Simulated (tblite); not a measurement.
Parent: `[H]/[N:1]=[CH:2]\[CH2:3][CH2:4][S:5][SiH3:6]` with N1–C2–C3–C4 124°, C2–C3–C4–S5 179°, C3–C4–S5–Si6 -80°, C3H9NSSi.

The geometries are computed with GFN2-xTB (gas phase). One conformer each, not checked by frequencies here.

| coordinate of the parent | value |
| --- | --- |
| N1=C2 | 1.251 Å |
| C2–C3 | 1.503 Å |
| C3–C4 | 1.523 Å |
| C4–S5 | 1.831 Å |
| S5–Si6 | 2.142 Å |
| N1–C2–C3 | 128.4° |
| C2–C3–C4 | 110.6° |
| C3–C4–S5 | 112.2° |
| C4–S5–Si6 | 101.6° |

Q: How does the shared frame change in `[H]/[N:4]=[C:3](\[N:2]=[CH2:1])[CH2:5][CH2:6][S:7][SiH3:8]` with C1–N2–C3–N4 87°, N2–C3–C5–C6 -176°, C3–C5–C6–S7 76°, C5–C6–S7–Si8 -88°, C4H10N2SSi? Atoms pair as N1 = N4, C2 = C3, C3 = C5, C4 = C6, S5 = S7, Si6 = Si8 (parent first).

A: 
| parent | relative | value in the relative | change |
| --- | --- | --- | --- |
| N1=C2 | N4=C3 | 1.267 Å | +0.016 |
| C2–C3 | C3–C5 | 1.503 Å | 0.000 |
| C3–C4 | C5–C6 | 1.519 Å | -0.004 |
| C4–S5 | C6–S7 | 1.823 Å | -0.008 |
| S5–Si6 | S7–Si8 | 2.153 Å | +0.011 |
| N1–C2–C3 | N4–C3–C5 | 120.7° | -7.7 |
| C2–C3–C4 | C3–C5–C6 | 112.9° | +2.3 |
| C3–C4–S5 | C5–C6–S7 | 112.4° | +0.2 |
| C4–S5–Si6 | C6–S7–Si8 | 103.4° | +1.8 |

Of the parent's bonds, N1–C2 changes most (+0.016 Å). Bonds of the relative outside the shared frame: C1=N2 1.248, N2–C3 1.365 Å. Point group C1 → C1.

Timing: of two timed runs behind this (GFN2-xTB geometry optimisation; inputs of 15 to 18 atoms), the shorter took 0.77 s of wall time and the longer 2.5 s, on one thread of Arm Neoverse V1 or Intel Xeon Platinum 8488C. The hosts were shared, so the times are rough.
